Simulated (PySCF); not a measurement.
Isomers C$_{6}$H$_{10}$FNSi$_{2}$:

A. `c1c([Si@H]([SiH2]C)F)nccc1`
B. SMILES C=C/C(=C\[C@H]([SiH3])C#N)[SiH2]F
C. `C=C(C)[SiH2]/C(F)=C/[SiH2]C#N`
D. SMILES C[SiH2][Si@H](F)c1ccncc1

Spectrum 1. ¹³C{¹H} NMR (computed): δ 147.1 (CH), 143.0 (C), 138.6 (CH), 130.3 (CH2), 123.8 (C), 15.3 (CH).

Spectrum 2. ¹³C{¹H} NMR (computed): δ 192.7 (C), 147.6 (C), 140.6 (CH2), 123.1 (C), 115.6 (CH), 27.3 (CH3).

Spectrum 3. ¹³C{¹H} NMR (computed): δ 172.7 (C), 155.0 (CH), 140.5 (CH), 135.9 (CH), 128.5 (CH), -10.0 (CH3).

Spectrum 4. ¹³C{¹H} NMR (computed): δ 155.2 (CH), 150.1 (C), 131.6 (CH), -10.9 (CH3).

Relativity neglected, averaged over atoms made equivalent by symmetry, fast rotation or ring inversion, one computed conformer, isolated molecule. Geometry: GFN2-xTB; shieldings: GIAO PBE0/pcSseg-1; PySCF 2.14.

Referencing at the same level of theory: ¹³C against TMS. Splittings of carbon signals by F and P are missing where no couplings were computed. Shifts are as computed. Against solution values, carbons near 30 ppm lie about +3 ppm off and those near 130 ppm about +5 ppm. Of 1309 compounds with measured shifts, 239 miss one by over three times the rms of a fit or turn the order of signals round; such compounds aren't used in these exercises.

Q: Match each spectrum to its structure.

A: 1–B, 2–C, 3–A, 4–D.

- Spectrum 1 (B): 6 ¹³C signals; δC 147.1 is an alkene CH; δC 143.0 is a fully substituted alkene carbon.
- Spectrum 2 (C): 6 ¹³C signals; δC 147.6 is a fully substituted alkene carbon; δC 140.6 is a terminal =CH2 carbon.
- Spectrum 3 (A): 6 ¹³C signals; δC 155.0 is an aromatic CH next to a ring nitrogen; δC 135.9 is an aromatic CH.
- Spectrum 4 (D): 4 ¹³C signals; δC 155.2 is an aromatic CH next to a ring nitrogen; δC 131.6 is an aromatic CH.

Cost: 4 timed runs behind this (PBE0/pcSseg-1 NMR shielding; inputs of 20 atoms) took 1.7 to 2 min of wall time each, on one thread of Arm Neoverse N1. The hosts were shared with other jobs, which can slow a run.
